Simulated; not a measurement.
O4+, configuration [He] 2s2. Method: Dirac Kohn-Sham, BLYP, spin-unpolarised, spherical densities, finite nucleus; Fermi nuclear charge, rms radius 2.6991 fm; computed with a radial shooting solver on a logarithmic mesh with Libxc functionals.

Radial electron density D(r) = 4 pi r^2 rho(r):

| r (bohr) | D(r) (e/bohr) |
|---|---|
| 0.01249 | 0.5229 |
| 0.01385 | 0.6296 |
| 0.01525 | 0.7457 |
| 0.01679 | 0.8812 |
| 0.01863 | 1.053 |
| 0.0205 | 1.238 |
| 0.02275 | 1.469 |
| 0.02504 | 1.715 |
| 0.02757 | 1.995 |
| 0.03059 | 2.340 |
| 0.03367 | 2.698 |
| 0.03706 | 3.095 |
| 0.04113 | 3.569 |
| 0.04527 | 4.046 |
| 0.04983 | 4.556 |
| 0.05529 | 5.139 |
| 0.06086 | 5.695 |
| 0.067 | 6.255 |
| 0.07434 | 6.848 |
| 0.08183 | 7.363 |
| 0.09007 | 7.822 |
| 0.09995 | 8.229 |
| 0.11 | 8.495 |
| 0.1211 | 8.630 |
| 0.1344 | 8.607 |
| 0.1479 | 8.414 |
| 0.1641 | 8.013 |
| 0.1807 | 7.475 |
| 0.1989 | 6.797 |
| 0.2207 | 5.943 |
| 0.2429 | 5.096 |
| 0.2674 | 4.247 |
| 0.2967 | 3.392 |
| 0.3266 | 2.719 |
| 0.3595 | 2.200 |
| 0.3989 | 1.840 |
| 0.4391 | 1.694 |
| 0.4833 | 1.707 |
| 0.5363 | 1.854 |
| 0.5903 | 2.052 |
| 0.6498 | 2.247 |
| 0.721 | 2.388 |
| 0.7936 | 2.409 |
| 0.8736 | 2.306 |
| 0.9694 | 2.063 |
| 1.067 | 1.748 |
| 1.184 | 1.358 |
| 1.303 | 1.001 |
| 1.435 | 0.6863 |
| 1.592 | 0.4173 |
| 1.752 | 0.2415 |
| 1.929 | 0.1276 |
| 2.14 | 0.05711 |
| 2.356 | 0.02416 |
| 2.593 | 0.008992 |
| 2.877 | 0.002629 |
| 3.167 | 0.0007219 |

D(r) has 2 maxima, at r = 0.126, 0.769 bohr, and minima at 0.457 bohr, inside which lie 2.07 electrons.

Timing: the calculation behind this needed 0.03 s of wall time on one thread (processor not recorded).
